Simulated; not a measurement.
Correlation energies from several functionals, in hartree. Species: Tc [Kr] 4d5 5s2; Rf2+ [Rn] 5f14 7s2; Ne3+ [He] 2s2 2p3; Ce4+ [Xe]; Mn [Ar] 3d5 4s2. Calculated with a radial shooting solver on a logarithmic mesh with Libxc functionals: non-relativistic Kohn-Sham, PBE, spin-polarised, spherical densities, point nucleus. Every spin shell is full or empty, so the densities are truly spherical. Functionals are evaluated on that one density, not self-consistently.

functional       Tc     Rf2+      Ne3+     Ce4+        Mn
PW92        -3.9374  -11.119  -0.51019  -5.4023   -2.0527
PZ          -3.9298  -11.135  -0.50126  -5.4033   -2.0420
Chachiyo    -3.8782  -11.010  -0.49350  -5.3361   -2.0124
PBE         -2.1461  -6.6931  -0.19919  -3.0244   -1.0422
LYP         -2.0792  -5.7077  -0.22702  -2.8308   -1.0853
P86         -2.4447  -7.4936  -0.22237  -3.4331   -1.1917
PW91        -2.3253  -7.1599  -0.22531  -3.2713   -1.1376
OP (B88)    -2.0034  -5.6234  -0.22966  -2.7623   -1.0370
TPSS        -2.1482  -6.6905  -0.20467  -3.0262   -1.0469
revTPSS     -2.1790  -6.7379  -0.21162  -3.0583   -1.0688
SCAN        -2.1605  -6.7678  -0.20124  -3.0152   -1.0584
Tao-Mo      -2.0637  -6.5757  -0.17266  -2.9290  -0.98264

Timing: 5 timed runs behind this needed 0.07 to 0.25 s of wall time each (median 0.15 s), on one thread (processor not recorded).
